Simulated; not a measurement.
Ideal-gas functions of AlFH$_{4}$Si$_{2}$, SMILES `F[SiH]1[AlH][SiH2]1` at 500 K and 1 bar, from a frequency run at PBE0-D4/def2-TZVP.

Molar mass 106.18 g/mol, point group C1 (symmetry number 1), electronic degeneracy 1, moments of inertia 101.369, 209.158, 282.455 u Å². Harmonic wavenumbers (cm⁻¹, unscaled): 158, 192, 338, 363, 388, 408, 444, 475, 541, 610, 632, 823, 872, 1081, 1769, 1928, 2160, 2221.

Use S(trans) = R[1.5 ln M + 2.5 ln T − 1.1517]; rotational temperatures θ = 24.2544 K / I; S(rot) = R[ln(√π/σ · √(T³/θAθBθC)) + 1.5]; for each mode x = 1.438777 ν̃/T, S = R[x/(eˣ − 1) − ln(1 − e⁻ˣ)] and H = RT x/(eˣ − 1); 1 cm⁻¹ = 0.0119627 kJ/mol; R = 8.31446 J/(mol·K).

**Question.** By hand: the entropy, in J/(mol·K).

**Answer.** Translation 177.8. Rotation: θ = 0.2393, 0.116, 0.0859 K, giving 119.8. Vibration, mode by mode: 14.94, 13.35, 8.87, 8.32, 7.82, 7.44, 6.82, 6.33, 5.43, 4.63, 4.40, 2.85, 2.55, 1.59, 0.31, 0.21, 0.12, 0.10, in all 96.1. Electronic 0.0. Sum 393.7 J/(mol·K).

**Question.** By hand: H − E and G − E in kJ/mol, counted from the electronic energy.

**Answer.** Zero-point energy ½ × 15403 × 0.0119627 = 92.1; thermal vibration 27.2; translation, rotation and pV give 4 RT = 16.6. H − E = 135.9 kJ/mol, and G − E = 135.9 − 500 × 393.7/1000 = -60.9 kJ/mol.

Vibration gives 24 % of the entropy. The sum counts one conformer and one mirror image; others add a mixing term.

Wall times of runs on this molecule (8 atoms): PBE0-D4/def2-TZVP relaxation, 33 s; PBE0-D4/def2-TZVP vibrational analysis, 2.5 min. They ran on 2 threads of Arm Neoverse V1. The hosts were shared, so the times are rough. The program was a development build.
